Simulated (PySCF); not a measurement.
# Sg⁹⁴⁺ (seaborgium, charge +94): Hartree-Fock from Schrödinger to Dirac-Coulomb-Breit

Occupied: 1s1/2, 2s1/2, 2p1/2, 2p3/2, 3s1/2. Hartree-Fock calculated with PySCF 2.14 in an even-tempered Gaussian basis (16 s from 20 bohr⁻², ratio 2.7; 14 p from 24 bohr⁻², ratio 2.7), Gaussian nucleus throughout. NR is non-relativistic, sf-X2C the spin-free one-electron X2C Hamiltonian, X2C adds the bare one-electron spin-orbit term, X2C-SNSO screens it by Boettger's factors, DC is four-component Dirac-Coulomb, and the Gaunt and Breit terms are added at first order (total energies over the DC spinors, levels after relaxing the spinors in that mean field). QED terms are absent. Levels marked empty are virtual spinors of this ion; the basis has s and p functions only, so 3d, which can lie below the n = 4 levels, is absent.

```csv
Hamiltonian,E (hartree),E − E(DC) (hartree),CPU seconds
NR,-22617.3358,4261.8185,0.43
sf-X2C,-26669.1611,209.9933,0.3
X2C,-26860.9516,18.2028,0.3
X2C-SNSO,-26852.1738,26.9805,0.24
DC,-26879.1543,0.0000,13
DC+Gaunt,-26827.8280,51.3264,23
DC+Breit,-26832.0053,47.1491,83
```

```json
{"level (eV)": "1s1/2", "NR": "-145499.2", "sf-X2C": "-176510.1", "X2C": "-176350.1", "X2C-SNSO": "-176357.5", "DC": "-176712.0", "DC+Gaunt": "-175882.9", "DC+Breit": "-175933.7"}
{"level (eV)": "2s1/2", "NR": "-33737.8", "sf-X2C": "-43067.3", "X2C": "-43026.2", "X2C-SNSO": "-43028.1", "DC": "-43095.1", "DC+Gaunt": "-42988.4", "DC+Breit": "-42998.1"}
{"level (eV)": "2p1/2", "NR": "-33158.1", "sf-X2C": "-35886.6", "X2C": "-42303.9", "X2C-SNSO": "-42122.0", "DC": "-42199.2", "DC+Gaunt": "-42019.1", "DC+Breit": "-42032.7"}
{"level (eV)": "2p3/2", "NR": "-33158.1", "sf-X2C": "-35886.6", "X2C": "-33945.7", "X2C-SNSO": "-33978.6", "DC": "-34013.4", "DC+Gaunt": "-33916.1", "DC+Breit": "-33930.5"}
{"level (eV)": "3s1/2", "NR": "-14370.9", "sf-X2C": "-17331.6", "X2C": "-17324.0", "X2C-SNSO": "-17324.3", "DC": "-17340.8", "DC+Gaunt": "-17311.6", "DC+Breit": "-17315.3"}
{"level (eV)": "3p1/2 (empty)", "NR": "-14024.5", "sf-X2C": "-15147.0", "X2C": "-16892.1", "X2C-SNSO": "-16844.3", "DC": "-16865.0", "DC+Gaunt": "-16819.0", "DC+Breit": "-16824.0"}
{"level (eV)": "3p3/2 (empty)", "NR": "-14024.5", "sf-X2C": "-15147.0", "X2C": "-14596.6", "X2C-SNSO": "-14606.0", "DC": "-14614.0", "DC+Gaunt": "-14588.4", "DC+Breit": "-14593.6"}
{"level (eV)": "4s1/2 (empty)", "NR": "-7843.2", "sf-X2C": "-9032.4", "X2C": "-9029.5", "X2C-SNSO": "-9029.6", "DC": "-9035.7", "DC+Gaunt": "-9025.0", "DC+Breit": "-9026.6"}
```

```csv
interval (eV),X2C,X2C-SNSO,DC,DC+Gaunt,DC+Breit
2p3/2 − 2p1/2,8358,8143,8186,8103,8102
3p3/2 − 3p1/2,2295,2238,2251,2231,2230
```

Weight of the small component: 1s1/2 0.179, 2s1/2 0.0444, 2p1/2 0.0445, 2p3/2 0.0355, 3s1/2 0.0175, 3p1/2 0.0173, 3p3/2 0.0148, 4s1/2 0.00860.

Koopmans' value for the highest occupied level at DC+Breit: 17315.3 eV, against an ionisation energy of 17300 ± 400 eV (theoretical estimate listed by NIST; NIST Atomic Spectra Database, ionization energies); the former lacks relaxation, correlation, QED and recoil.

The whole ladder took 120 s of wall time on 1 thread of Intel(R) Xeon(R) Platinum 8375C CPU @ 2.90GHz (shared host), launched as `OMP_NUM_THREADS=1 python relrun2.py TASK.json OUT` (a driver that calls PySCF for each Hamiltonian).
